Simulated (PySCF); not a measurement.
Symmetry of computed structures. Computed with PBE0/pcSseg-1 in PySCF (dipole) on a GFN2-xTB geometry, gas phase. The symmetry is that of the one conformer found, every atom within 0.08 Å of its image; none is proved a minimum here.

(1) What symmetry has `[CH3:1][O:2][C:3]1=[C:4]([CH:5]=[O:6])[O:7][C:8]1([F:9])[F:10]` with C1–O2–C3–C4 180°, C3–C4–C5–O6 180°, H–C1–O2–C3 -61° (nearest H)?

(2) `[H]/[N:8]=[CH:7]\[C:2](=[CH2:1])[C:3]#[C:4][SiH2:5][CH3:6]` with C1–C2–C7–N8 180°: symmetry, top, dipole?

(3) What symmetry has `[SiH3:1][CH2:2][C@@:3]12[CH:4]=[CH:5][C@@:6]3([Cl:7])[CH2:8][C@@H:9]1[C@@H:10]23` with Si1–C2–C3–C4 -71°, C2–C3–C4–C5 -160°, C4–C5–C6–Cl7 159°, C5–C6–C8–C9 91°, C6–C8–C9–C10 15°?

## Answers

(1) Cs; asymmetric top; symmetry number 1; 2 operations, which sort the 14 atoms into 12 sets; dipole 5.85 D, in the ab plane, which is the mirror.

(2) Cs; asymmetric top; symmetry number 1; 2 operations, which sort the 17 atoms into 15 sets; dipole 1.98 D, in the ab plane, which is the mirror; A, B, C = 3154, 774.1, 628.5 MHz; heavy atoms equivalent by symmetry: none.

(3) C1; near-prolate asymmetric top; symmetry number 1; this conformer is chiral (no improper operation); dipole 1.88 D; A, B, C = 3006, 522.2, 505.5 MHz.

Cost: 3 timed runs behind this (PBE0/pcSseg-1 NMR shielding; inputs of 14 to 21 atoms) took 32 s to 2.1 min of wall time each, on one thread of various Arm Neoverse and Intel Xeon processors. The hosts were shared, so the times are rough.
